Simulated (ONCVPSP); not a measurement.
**Pseudopotential generation for Ce: ONCV, LDA (Perdew-Zunger), scalar-relativistic.**

ONCVPSP 4.0.1 was run on this input:

```
# ATOM AND REFERENCE CONFIGURATION
# atsym  z   nc   nv     iexc    psfile
  Ce 58.00    9    5        3      upf
#
#   n    l    f
    1    0    2.00
    2    0    2.00
    2    1    6.00
    3    0    2.00
    3    1    6.00
    3    2   10.00
    4    0    2.00
    4    1    6.00
    4    2   10.00
    4    3    1.00
    5    0    2.00
    5    1    6.00
    5    2    1.00
    6    0    1.00
#
# PSEUDOPOTENTIAL AND OPTIMIZATION
# lmax
    3
#
#   l,   rc,      ep,       ncon, nbas, qcut
    0    2.20    0.00    3    6    6.50
    1    2.25    0.00    4    8    6.70
    2    3.75    0.00    4    9    5.10
    3    1.00    0.00    5    9   18.00
#
# LOCAL POTENTIAL
# lloc, lpopt,  rc(5),   dvloc0
    4    5    0.80    6.00
#
# VANDERBILT-KLEINMAN-BYLANDER PROJECTORs
# l, nproj, debl
    0    2    1.20
    1    1    0.80
    2    2    1.80
    3    1    1.70
#
# MODEL CORE CHARGE
# icmod, fcfact, rcfact
    0    0.00    0.00
#
# LOG DERIVATIVE ANALYSIS
# epsh1, epsh2, depsh
   -3.00    5.00    0.02
#
# OUTPUT GRID
# rlmax, drl
    6.00    0.01
#
# TEST CONFIGURATIONS
# ncnf
    4
# nvcnf
#   n    l    f
    5
    4    3    1.00
    5    0    2.00
    5    1    6.00
    5    2    1.00
    6    0    2.00
#
    5
    4    3    1.00
    5    0    2.00
    5    1    6.00
    5    2    1.00
    6    0    0.00
#
    5
    4    3    1.00
    5    0    2.00
    5    1    6.00
    5    2    0.00
    6    0    0.00
#
    5
    4    3    0.00
    5    0    2.00
    5    1    6.00
    5    2    2.00
    6    0    1.00
#
```

Command:

```bash
oncvpsp.x < Ce.dat > Ce.out
```

Output (shortened: citation, most of the input echo, consistency checks and plot data are left out):

```
ONCVPSP  (Optimized Norm-Conservinng Vanderbilt PSeudopotential)
scalar-relativistic version 4.0.1

#   n    l    f        energy (Ha)
    1    0    2.00    -1.4786437E+03
    2    0    2.00    -2.3697822E+02
    2    1    6.00    -2.1236613E+02
    3    0    2.00    -5.1185654E+01
    3    1    6.00    -4.3357498E+01
    3    2   10.00    -3.2208331E+01
    4    0    2.00    -1.0518743E+01
    4    1    6.00    -7.9611142E+00
    4    2   10.00    -4.2791194E+00
    4    3    1.00    -4.2603120E-01
    5    0    2.00    -1.7162761E+00
    5    1    6.00    -1.0750235E+00
    5    2    1.00    -3.2169179E-01
    6    0    1.00    -3.2166780E-01

Reference configufation results
  iterations    23
  all-electron total energy (Ha)   -8.85365796D+03

Begin loop to  construct optimized pseudo wave functions
and semi-local pseudopoentials for all angular momenta

Calculating optimized projector #   1

 for l=   0

    Fraction of norm inside rc  0.909069
    Optimizing pswf for qcut=   6.50 a_B^-1,  ecut=  21.12 Ha
    Residual kinetic energy error=  1.26D-07 Ha

    Energy error per electron        Cutoff
         Ha          eV             Ha
         0.01000     0.27211        9.82
         0.00100     0.02721       12.81
         0.00010     0.00272       15.38
         0.00001     0.00027       17.28

Calculating optimized projector #   2

 for l=   0

    Fraction of norm inside rc  0.066644
    Optimizing pswf for qcut=   6.50 a_B^-1,  ecut=  21.12 Ha
    Residual kinetic energy error=  3.48D-08 Ha

    Energy error per electron        Cutoff
         Ha          eV             Ha
         0.01000     0.27211        7.97
         0.00100     0.02721       11.56
         0.00010     0.00272       14.43
         0.00001     0.00027       16.73

Calculating optimized projector #   1

 for l=   1

    Fraction of norm inside rc  0.810151
    Optimizing pswf for qcut=   6.70 a_B^-1,  ecut=  22.44 Ha
    Residual kinetic energy error=  6.59D-08 Ha

    Energy error per electron        Cutoff
         Ha          eV             Ha
         0.01000     0.27211        8.76
         0.00100     0.02721       13.15
         0.00010     0.00272       16.08
         0.00001     0.00027       18.49

   Wellstate for l =  2  n =  8
     eigenvalue =   1.4783
     asymptotic potential =   1.9783
     half-point radius =  6.2787

Calculating optimized projector #   1

 for l=   2

    Fraction of norm inside rc  0.838074
    Optimizing pswf for qcut=   5.10 a_B^-1,  ecut=  12.98 Ha
    Residual kinetic energy error=  3.97D-10 Ha

    Energy error per electron        Cutoff
         Ha          eV             Ha
         0.01000     0.27211        4.51
         0.00100     0.02721        6.24
         0.00010     0.00272        7.73
         0.00001     0.00027        8.94

Calculating optimized projector #   2

 for l=   2

    Fraction of norm inside rc  0.232209
    Optimizing pswf for qcut=   5.10 a_B^-1,  ecut=  12.98 Ha
    Residual kinetic energy error=  1.50D-08 Ha

    Energy error per electron        Cutoff
         Ha          eV             Ha
         0.01000     0.27211        5.77
         0.00100     0.02721        7.22
         0.00010     0.00272        8.41
         0.00001     0.00027        9.48

Calculating optimized projector #   1

 for l=   3

    Fraction of norm inside rc  0.540371
    Optimizing pswf for qcut=  17.99 a_B^-1,  ecut= 161.77 Ha
    Residual kinetic energy error=  5.87D-06 Ha

    Energy error per electron        Cutoff
         Ha          eV             Ha
         0.01000     0.27211      112.25
         0.00100     0.02721      131.27
         0.00010     0.00272      145.91
         0.00001     0.00027      158.63

Construct Vanderbilt / Kleinmman-Bylander projectors

B matrix Hermiticity error, ll=   0
   1   2    1.1252E-04

  Orthonormal projector coefficients  1.3002E+01  1.0228E+00

B matrix Hermiticity error, ll=   2
   1   2    6.6523E-05

  Orthonormal projector coefficients  7.5092E+00  5.9269E-01

Pseudoatom total energy  -38.418424

Diagnostic tests using Vanderbilt-Kleinman-Bylander pseudopotentials
  1 or more projectors used as specified by nproj input data

   l    rcore       rmatch      e in        delta e   norm test  slope test

   0   2.2107410   2.2778639  -1.7162761  -0.0000008   1.0001052   1.0001043
   0   2.2107410   2.2778639  -0.3216678   0.0000027   1.0000354   1.0000262

   1   2.2507736   2.3191120  -1.0750235  -0.0000022   0.9999971   1.0000046

   2   3.7649408   3.8792526  -0.3216918  -0.0000002   1.0000178   1.0000211
   2   3.7649408   3.8792526   1.4783082   0.0000007   1.0000798   1.0000798

   3   1.0037011   1.0341757  -0.4260312   0.0001036   1.0000346   0.9999154

 Testing for bound ghosts
   n   l    E NL Schr. Eq   E Basis Diag.   E Cutoff

       0                      -16.716336     26.24  WARNING - GHOST(-)
   1   0       -1.716277       -1.716121     26.24
   2   0       -0.321665       -0.297432     26.24

       1                       -5.924570     44.05  WARNING - GHOST(-)
   2   1       -1.075026       -1.075001     44.05

   3   2       -0.321692       -0.321676     31.32

   4   3       -0.425928       -0.401769    385.14

 Testing for highly-localized positive-energy ghosts
       l    <radius>/rc     E Basis Diag.   E Cutoff

       2        0.314160        3.863909     31.32  WARNING - GHOST(+)

Test configuration 0

   n   l     f        eae           eps        diff
   1   0  2.0000-1478.64374282
   2   0  2.0000 -236.97821525
   2   1  6.0000 -212.36612668
   3   0  2.0000  -51.18565372
   3   1  6.0000  -43.35749784
   3   2 10.0000  -32.20833147
   4   0  2.0000  -10.51874330
   4   1  6.0000   -7.96111422
   4   2 10.0000   -4.27911939
   4   3  1.0000   -0.42603120   -0.42592761    1.04D-04
   5   0  2.0000   -1.71627611   -1.71627694   -8.28D-07
   5   1  6.0000   -1.07502353   -1.07502571   -2.19D-06
   5   2  1.0000   -0.32169179   -0.32169195   -1.65D-07
   6   0  1.0000   -0.32166780   -0.32166514    2.66D-06

    Total energies and differences
      AE_ref= -8.85365796D+03  AE_tst= -8.85365796D+03  dif=  0.00D+00
      PS_ref= -3.84184243D+01  PS_tst= -3.84184243D+01  dif= -1.42D-14
      PSP excitation error=  1.42D-14

Test configuration 1

   n   l     f        eae           eps        diff
   1   0  2.0000-1478.42181079
   2   0  2.0000 -236.75714388
   2   1  6.0000 -212.14500835
   3   0  2.0000  -50.96474001
   3   1  6.0000  -43.13658173
   3   2 10.0000  -31.98743437
   4   0  2.0000  -10.29798136
   4   1  6.0000   -7.74037385
   4   2 10.0000   -4.05845364
   4   3  1.0000   -0.20615020   -0.20556442    5.86D-04
   5   0  2.0000   -1.49653098   -1.49644167    8.93D-05
   5   1  6.0000   -0.85622088   -0.85618014    4.07D-05
   5   2  1.0000   -0.11699193   -0.11701066   -1.87D-05
   6   0  2.0000   -0.14280416   -0.14279828    5.88D-06

    Total energies and differences
      AE_ref= -8.85365796D+03  AE_tst= -8.85388840D+03  dif= -2.30D-01
      PS_ref= -3.84184243D+01  PS_tst= -3.86488976D+01  dif= -2.30D-01
      PSP excitation error=  3.79D-05

Test configuration 2

   n   l     f        eae           eps        diff
   1   0  2.0000-1478.90219410
   2   0  2.0000 -237.23539125
   2   1  6.0000 -212.62337056
   3   0  2.0000  -51.44243760
   3   1  6.0000  -43.61428591
   3   2 10.0000  -32.46511732
   4   0  2.0000  -10.77509353
   4   1  6.0000   -8.21741126
   4   2 10.0000   -4.53526489
   4   3  1.0000   -0.68052077   -0.68107350   -5.53D-04
   5   0  2.0000   -1.97008620   -1.97020287   -1.17D-04
   5   1  6.0000   -1.32655717   -1.32661372   -5.66D-05
   5   2  1.0000   -0.55240716   -0.55236119    4.60D-05

    Total energies and differences
      AE_ref= -8.85365796D+03  AE_tst= -8.85324099D+03  dif=  4.17D-01
      PS_ref= -3.84184243D+01  PS_tst= -3.80013757D+01  dif=  4.17D-01
      PSP excitation error= -7.51D-05

Test configuration 3

   n   l     f        eae           eps        diff
   1   0  2.0000-1479.29645256
   2   0  2.0000 -237.63300896
   2   1  6.0000 -213.02083271
   3   0  2.0000  -51.83690192
   3   1  6.0000  -44.00877198
   3   2 10.0000  -32.86026440
   4   0  2.0000  -11.16670396
   4   1  6.0000   -8.60883151
   4   2 10.0000   -4.92639129
   4   3  1.0000   -1.06508306   -1.06159782    3.49D-03
   5   0  2.0000   -2.34834358   -2.34714625    1.20D-03
   5   1  6.0000   -1.69393064   -1.69311892    8.12D-04

    Total energies and differences
      AE_ref= -8.85365796D+03  AE_tst= -8.85253033D+03  dif=  1.13D+00
      PS_ref= -3.84184243D+01  PS_tst= -3.72909094D+01  dif=  1.13D+00
      PSP excitation error=  1.19D-04

Test configuration 4

   n   l     f        eae           eps        diff
   1   0  2.0000-1478.91790560
   2   0  2.0000 -237.27998617
   2   1  6.0000 -212.66311614
   3   0  2.0000  -51.53565827
   3   1  6.0000  -43.70632651
   3   2 10.0000  -32.55242825
   4   0  2.0000  -10.83320378
   4   1  6.0000   -8.26619049
   4   2 10.0000   -4.56694718
   5   0  2.0000   -1.84408116   -1.84738201   -3.30D-03
   5   1  6.0000   -1.17549981   -1.17636877   -8.69D-04
   5   2  2.0000   -0.36782353   -0.36522247    2.60D-03
   6   0  1.0000   -0.33896013   -0.33968332   -7.23D-04

    Total energies and differences
      AE_ref= -8.85365796D+03  AE_tst= -8.85346277D+03  dif=  1.95D-01
      PS_ref= -3.84184243D+01  PS_tst= -3.82301914D+01  dif=  1.88D-01
      PSP excitation error=  6.95D-03
```

Note: ghosts flagged at negative energy: s at -454.9 eV, p at -161.2 eV; GHOST(+) flagged for d at 105.1 eV. A true bound ghost makes a file unfit for plane-wave use.

The run took about 4.9 s on one core of a shared server CPU.
